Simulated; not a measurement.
Coulomb parameter of the 6d shell of neutral lawrencium in the model configuration [Rn] 5f14 6d1 7s1 7p1, as a second difference U = [E(n + 0.5) + E(n - 0.5) - 2 E(n)] / (0.5)^2 with all orbitals relaxed. "Bare": the charge of the atom changes with n. "Screened": the 7s shell takes up the change at fixed total charge, which measures U(6d,6d) + U(7s,7s) - 2 U(6d,7s). Method: scalar-relativistic Kohn-Sham, r2SCAN, spin-unpolarised, spherical densities, finite nucleus; meta-GGA in the generalised Kohn-Sham scheme; Fermi nuclear charge, rms radius 5.95 fm (estimated from 0.836 A^(1/3) + 0.57 fm); computed with a radial shooting solver on a logarithmic mesh with Libxc functionals.

case                       configuration  E - E(n) (eV)
start              [Rn] 5f14 6d1 7s1 7p1          0.000
bare +0.5        [Rn] 5f14 6d1.5 7s1 7p1         -0.592
bare -0.5        [Rn] 5f14 6d0.5 7s1 7p1          1.989
screened +0.5  [Rn] 5f14 6d1.5 7s0.5 7p1          1.847
screened -0.5  [Rn] 5f14 6d0.5 7s1.5 7p1         -1.879

U(bare) = 5.588 eV, U(screened by 7s) = -0.127 eV, against the Slater integral F0(6d,6d) = 8.260 eV with frozen orbitals. The step up makes a negative ion, whose loosely bound charge lowers the bare value.

Timing: 5 timed runs behind this took 0.25 to 0.26 s of wall time each (median 0.25 s), on one thread (processor not recorded).
